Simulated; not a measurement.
The aluminium ion Al2+, configuration [He] 2s1 2p6 3s1 3p1 (not the ground configuration).

All-electron calculation, scalar-relativistic Kohn-Sham, PBE, spin-polarised, spherical densities, finite nucleus; open shells are filled with parallel spins first; Fermi nuclear charge, rms radius 3.061 fm. Program: a radial shooting solver on a logarithmic mesh with Libxc functionals.

Energy parts (Ry):
total: -474.98746
kinetic: 475.96927
electron-nucleus: -1110.27841
Hartree: 193.79203
exchange-correlation: -34.47036

Orbitals (lengths in bohr, moments of r in powers of bohr; r(90%) holds 90 % of the orbital's charge):
orbital	occ.	eigenvalue (Ry)	<1/r>	r(90%)
1s up	1	-114.5146	12.64	0.215
1s down	1	-114.3772	12.64	0.215
2s up	1	-10.87379	2.407	0.955
2s down	0	-10.60120	2.398	0.960
2p up	3	-8.07020	2.291	0.960
2p down	3	-7.81935	2.288	0.965
3s up	1	-2.14430	0.6808	2.96
3p up	1	-1.59667	0.5992	3.37

The highest occupied level is 3p up at -21.724 eV. The configuration is held as typed, so some empty levels lie below it. Summed over all electrons, <r^2> = 13.33 bohr^2, which gives a Langevin (diamagnetic) susceptibility term of -10.6 x 10^-6 cm^3/mol. The density falls to 0.001 e/bohr^3 at r = 3.62 bohr. The electron density at the nucleus is 1462 e/bohr^3 (large components only). Spin moment in Bohr magnetons: 3.

Run on one thread of a shared host, so times are rough (AMD EPYC 7R43 64-Core Processor): 0.1 s of CPU time, 0.1 s wall, 19 iterations on 2189 mesh points.
